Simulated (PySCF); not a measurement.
Isomers of C2H8B2. Isolated molecules, 0 K electronic values unless said otherwise. One relaxed conformer stands for each flexible species; it need not be the lowest. Strings in code marks are SMILES.

Quantity: electronic energy of isomers of C2H8B2 relative to `BCBC`, in kcal/mol.

A: `BC(B)C`
B: `BBCC`
C: `CBBC` (C–B–B–C torsion 90°)
D: `BCCB`
E: `BB(C)C`

Q: Rank these by electronic energy of isomers of C2H8B2 relative to `BCBC` (lowest first), as PBE-D3(BJ)/def2-TZVP // B3LYP-D3(BJ)/def2-TZVP (PySCF) gives it.

A: C (5.79 kcal/mol), E (6.59 kcal/mol), A (15.2 kcal/mol), B (19.1 kcal/mol), D (20.5 kcal/mol)
